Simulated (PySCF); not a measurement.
**Excitation energies in several basis sets**

Compound: C2H4N2Si2.
SMILES: `N#C[SiH2][SiH2]C#N`

TDDFT with PBE0 (PySCF), vertical singlets, core orbitals frozen in the response, spherical d and f functions. The structure is a single PBE0-D3(BJ)/def2-SVP conformer in the gas phase; no vibrational or solvent corrections.

```
      basis  functions  diffuse  S1 (eV)  S2 (eV)  S3 (eV)  S4 (eV)  S5 (eV)  LUMO (eV)  α (au)
    6-31+G*        124      yes     6.63     6.66     6.94     6.95     7.07      -1.35    80.1
aug-cc-pVDZ        182      yes     6.54     6.60     6.87     6.88     7.00      -1.37    87.1
  def2-TZVP        222       no     6.47     6.52     6.81     6.84     6.95      -1.43    82.8
 def2-TZVPD        270      yes     6.44     6.50     6.79     6.82     6.92      -1.47    86.9
```

**Question.** Compare the sets with the largest diffuse one.

**Answer.** States are compared by their number. Against the largest diffuse basis here (def2-TZVPD, itself not a converged limit), sets without diffuse functions differ by up to 0.03 eV in S1 and 0.04 eV in S5; the smaller diffuse sets differ by up to 0.19 and 0.15 eV. State by state, the largest deviation of a set without diffuse functions is S1 0.03, S2 0.02, S3 0.02, S4 0.02, S5 0.04 eV. The same number needn't mean the same state in each row. Against def2-TZVPD the polarisability deviates by -8% in 6-31+G*, 0% in aug-cc-pVDZ, -5% in def2-TZVP. A single + in a Pople set puts diffuse functions on heavy atoms only.

Wall time of the runs with 10 atoms in the input: TDDFT PBE0/6-31+G*, 17 s; TDDFT PBE0/aug-cc-pVDZ, 44 s; TDDFT PBE0/def2-TZVP, 60 s; TDDFT PBE0/def2-TZVPD, 67 s. They ran on one thread of Arm Neoverse V1. Each time covers all that its run computed. The hosts were shared with other jobs, which can slow a run.
